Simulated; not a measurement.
Cm79+, configuration [Ne] 3s2 3p5.

Calculated with a radial shooting solver on a logarithmic mesh with Libxc functionals: Dirac Kohn-Sham, exchange-only PBE, spin-unpolarised, spherical densities, finite nucleus; open shells fill j = l - 1/2 first; Fermi nuclear charge, rms radius 5.8153 fm.

Energy parts (eV):
| part | energy |
|---|---|
| total | -632933.00 |
| kinetic | 838780.36 |
| electron-nucleus | -1518908.15 |
| Hartree | 54006.80 |
| exchange | -6812.00 |

Orbitals (lengths in bohr, moments of r in powers of bohr; r(max) is where P^2 peaks):
| orbital | occ. | eigenvalue (eV) | <r^4> | r(max) | <r^2> | small-component weight |
|---|---|---|---|---|---|---|
| 1s1/2 | 2 | -135659.4 | 1.558e-07 | 0.007511 | 0.0002318 | 1.41e-01 |
| 2s1/2 | 2 | -31439.15 | 0.00001984 | 0.04529 | 0.003332 | 3.39e-02 |
| 2p1/2 | 2 | -30710.63 | 0.00001112 | 0.03188 | 0.002266 | 3.40e-02 |
| 2p3/2 | 4 | -25891.21 | 0.00002218 | 0.04122 | 0.003376 | 2.84e-02 |
| 3s1/2 | 2 | -12429.52 | 0.0005682 | 0.1240 | 0.01952 | 1.32e-02 |
| 3p1/2 | 2 | -12153.51 | 0.0004613 | 0.1139 | 0.01717 | 1.31e-02 |
| 3p3/2 | 3 | -10858.35 | 0.0007252 | 0.1304 | 0.02181 | 1.16e-02 |

The highest occupied level is 3p3/2 at -10858.4 eV. For comparison, the ionisation energy in NIST's Atomic Spectra Database is 10920 eV (theoretical). In exact Kohn-Sham theory the highest level is minus the ionisation energy, but local and semilocal functionals leave it too shallow, through self-interaction and a potential that decays too fast; potentials with the right tail come closer. The density falls to 0.001 e/bohr^3 at r = 0.44 bohr.

Beside tabulated values, note that spin-unpolarised runs miss the spin-polarisation part of the exchange energy of open shells.

Time and hardware: the calculation behind this took 0.04 s of wall time on one thread (processor not recorded).
